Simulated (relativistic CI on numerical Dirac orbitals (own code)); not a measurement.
No24+: q coefficients and field-shift factors

Method of calculation: Dirac-Coulomb-Breit CI, KLI orbitals optimised for each configuration, derivatives by finite differences, unscaled Slater integrals, QED left out (own radial code, finite nucleus).

Configuration list (outside the closed core [Kr] 4d10 4f14 5s2): 5p⁶5d¹⁰, 5p⁶5d⁹5f, 5p⁶5d⁹6s, 5p⁵5d¹⁰5f, 5p⁶5d⁹6p. Double excitations out of closed p, d and f shells are left out; levels of such configurations are missing from the list, as are those of other unlisted configurations, and high levels can miss mixing partners.

With x = (α/α₀)² − 1 an excitation energy changes as ω = ω₀ + qx; K = 2q/ω₀ is the relative enhancement. Terms are leading LS components, so labels can repeat. The field-shift factor is F = δν/δ⟨r²⟩ for the transition from the lowest level.

Lowest level 5p⁶5d¹⁰ ¹S0.

```
        Level  ω₀ (cm⁻¹)  q (cm⁻¹)  F (GHz/fm²)
5p⁶5d⁹5f ³P°0    1214296    -13380          117
5p⁶5d⁹5f ³P°1    1229392     -8963          120
 5p⁶5d⁹6s ³D3    1232917   -802000         3720
 5p⁶5d⁹6s ¹D2    1242599   -794100         3690
5p⁶5d⁹5f ³D°2    1254294     -9189          122
5p⁶5d⁹5f ³H°5    1254312    -13740          120
5p⁶5d⁹5f ³F°3    1270480    -13080          122
5p⁶5d⁹5f ³G°4    1274724    -13320          121
5p⁶5d⁹5f ³H°6    1276728     14180          131
5p⁶5d⁹5f ¹D°2    1282926     11950          130
5p⁶5d⁹5f ³F°4    1302618     14110          132
5p⁶5d⁹5f ³G°5    1312478     13640          133
5p⁶5d⁹5f ¹F°3    1318997     13430          133
5p⁶5d⁹5f ³D°1    1344272     60950          140
 5p⁶5d⁹6s ³D1    1390150   -644100         3760
 5p⁶5d⁹6s ³D2    1396640   -639800         3730
5p⁶5d⁹5f ³H°4    1405255    140900          152
5p⁶5d⁹5f ¹D°2    1413560    143700          156
5p⁶5d⁹5f ³D°2    1432697    163300          163
5p⁶5d⁹5f ³G°3    1442779    143500          156
5p⁶5d⁹5f ¹H°5    1447672    169300          165
5p⁶5d⁹5f ¹F°3    1463782    163700          166
5p⁶5d⁹5f ³G°4    1466460    169700          166
```

At this charge energies of transitions that change n are usually good to better than 1 %, and those within a shell (Δn = 0) to a few per cent.

Problem. Which transition from the lowest level has the largest |K|?

Solution. 5p⁶5d⁹6s ³D3 at 1232917 cm⁻¹, K = -1.3.
